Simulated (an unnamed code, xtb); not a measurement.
GFN2-xTB against CAM-B3LYP for [B4]+, multiplicity 2. Each level is taken at its own relaxed geometries (xtb for GFN2-xTB; the unnamed code for the rest; where no basis is named, def2-TZVP; DFT functionals carry a dispersion term only where D3 is named).

The structure compared is the lowest at CAM-B3LYP among those that both levels reach and that pass the checks made (modes over 15 cm⁻¹, clear bonding, no singlet with degenerate open orbitals and, where defined, T1 under 0.022 for singlets or 0.03 for open shells and <S²> within 0.1 of the pure value). Its geometry at CAM-B3LYP:

```xyz
4

B      1.0836     0.0000     0.0000
B      0.0000     1.0836     0.0000
B     -1.0836     0.0000     0.0000
B      0.0000    -1.0836     0.0000
```
Charge +1, spin multiplicity 2.

| quantity | GFN2-xTB | CAM-B3LYP | GFN2-xTB − CAM-B3LYP |
|---|---|---|---|
| mean B–B bond (Å) | 1.531 | 1.532 | -0.002 |
| highest mode (cm⁻¹) | 1255 | 1204 | +51 |
| harmonic zero-point energy (kcal/mol) | 7.57 | 7.41 | +0.15 |

The ab initio and DFT runs are unrestricted. Only some starts were tried; other isomers or loose complexes may lie lower. Modes are matched by rank, not by symmetry. 

CAM-B3LYP is itself an approximate functional, so these are differences between two approximations. Differences are taken before rounding.
Like structures have the same bonds, angles within 12° and torsions within 30°; open shells and d-metal species must also agree within 0.045 Å and 12 % in the top mode, and such a diatomic may not be both longer by over 0.015 Å and stiffer by over 3 % at one level, to screen out the grossest mismatches of electronic state.
The multiplicity was held at 2; other spin states were not compared, and one may lie lower.
GFN2-xTB: This xTB method has no spin polarisation; the multiplicity only sets the occupations.
Bonds are judged by distance (1.2 times the sum of covalent radii, 1.32 for bridging hydrogen, 1.5 where pieces are held stiffly; atoms across a flat four-ring of two O, N, S or halogen bridges, and doubly bridged s-block atoms, are not joined).
